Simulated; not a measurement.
Task: These are the eigenvalues of the occupied orbitals of an atom or ion with whole-number occupations (eV). Method: scalar-relativistic Kohn-Sham, LB94 model potential, spin-polarised, spherical densities, finite nucleus; Fermi nuclear charge, rms radius of each element as measured or else 0.836 A^(1/3) + 0.57 fm; computed with a radial shooting solver on a logarithmic mesh with Libxc functionals.

| orbital | eigenvalue |
|---|---|
| 1s down | -155251.0 |
| 1s up | -155250.9 |
| 2s up | -31242.71 |
| 2s down | -31242.48 |
| 2p up | -24966.00 |
| 2p down | -24965.79 |
| 3s up | -8927.335 |
| 3s down | -8926.969 |
| 3p up | -7227.391 |
| 3p down | -7227.073 |
| 3d up | -6007.309 |
| 3d down | -6006.744 |
| 4s up | -3138.992 |
| 4s down | -3138.326 |
| 4p up | -2583.420 |
| 4p down | -2583.005 |
| 4d up | -2116.307 |
| 4d down | -2116.002 |
| 4f up | -1657.638 |
| 4f down | -1657.398 |
| 5s down | -1439.177 |
| 5s up | -1438.989 |
| 5p up | -1238.045 |
| 5p down | -1237.546 |
| 5d up | -1053.471 |

Which element is it, and in what charge state? The configuration may be excited. Open shells, if any, are filled with parallel spins first.

Result: Z = 103, lawrencium, charge +33: Lr33+ in [Xe] 4f14 5d2. The list shows which subshells hold electrons but not how many an open one holds; the 1s level, -5705.4 hartree, gives Z - s = 106.8 by -(Z - s)^2/2, which with screening and relativity narrows Z to a few neighbours, and the depths of the outer levels then fix element, charge and occupations together.

Time and hardware: the calculation behind this took 0.28 s on one thread (processor not recorded).
